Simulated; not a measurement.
The numbers below are computed, except where a source is named.
Excited configurations of neutral radon: one electron is placed in a higher orbital outside [Hg] 6p5. The ground configuration is [Rn]. Level of theory: scalar-relativistic Kohn-Sham, BLYP, spin-unpolarised, spherical densities, point nucleus (a radial shooting solver on a logarithmic mesh with Libxc functionals). Excitation = E - E(ground); binding = E(ion) - E, where the ion is the core of charge +1; n* = 1/sqrt(2 binding) in atomic units, and the quantum defect is n - n*.

| outer orbital | excitation (eV) | binding (eV) | n* | quantum defect | eigenvalue (eV) | <r> (bohr) |
|---|---|---|---|---|---|---|
| 6d | 9.548 | 2.026 | 2.592 | 3.408 | -0.523 | 7.253 |
| 7s | 7.682 | 3.892 | 1.870 | 5.130 | -2.033 | 5.669 |
| 7p | 9.286 | 2.288 | 2.438 | 4.562 | -1.092 | 8.207 |

Estimate the row for 7f.

Answer. excitation (eV) 11.070; binding (eV) 0.504; n* 5.194; quantum defect 1.806; eigenvalue (eV) -0.306; <r> (bohr) 43.75. The Delta-SCF ionisation energy is 11.574 eV (NIST Atomic Spectra Database: 10.749 eV, measured). Self-interaction in the functional shifts the binding energies and quantum defects, so they are the method's values and not measured ones. Spin polarisation and multiplet splitting are left out, so open shells lie too high by an amount that depends on their filling. Spin-orbit splitting is averaged out at the scalar-relativistic level.

Beside tabulated values, note that spin-unpolarised runs miss the spin-polarisation part of the exchange energy of open shells, and scalar-relativistic runs lack spin-orbit coupling.

Cost: 6 timed runs behind this took 0.14 to 0.54 s of wall time each (median 0.15 s), on one thread (processor not recorded).
